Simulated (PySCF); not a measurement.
Ca (SMILES [Ca+]), charge +1, doublet.

PySCF was given this input:
```python
from pyscf import gto, scf, dft

mol = gto.Mole()
mol.atom = '''
    Ca    0.000000    0.000000    0.000000
'''
mol.basis = 'sto-3g'
mol.charge = 1
mol.spin = 1
mol.verbose = 4
mol.build()

mf = dft.UKS(mol)
mf.xc = 'blyp'
mf.kernel()
mf.analyze()
```

Problem. Predict the number of basis functions from BLYP/STO-3G (PySCF).

Solution. 13

Problem. Give the total energy at the level BLYP/STO-3G.

Solution. -670.4922 Eh

These values belong to the state on which the SCF converged, which isn't shown to be the lowest.
